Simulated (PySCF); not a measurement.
Constitutional and geometric isomers with formula C3H8Si. All species are isolated molecules in the gas phase. One relaxed conformer stands for each flexible species; it need not be the lowest. Strings in code marks are SMILES.

The numbers are results of PBE-D3(BJ)/def2-TZVP // PBE0-D3(BJ)/def2-TZVP run with PySCF 2.14.0, not measurements. Excitations are Tamm–Dancoff values on a coarser integration grid. The basis has no diffuse functions, so Rydberg states are missing or too high.

A: `C=[SiH]CC` (C–Si–C–C torsion 0°)
B: `C(=C)C[SiH3]` (C–C–C–Si torsion 106°)
C: `C/C=C/[SiH3]`
D: `C/C=[SiH]/C`
E: `C[SiH]1CC1`
F: `C/C=C\[SiH3]`

Q: A design calls for the lowest brightest of the four lowest singlets (TDA) in this set. Which member fits?

A: D (5.33 eV); next is A (5.67 eV).
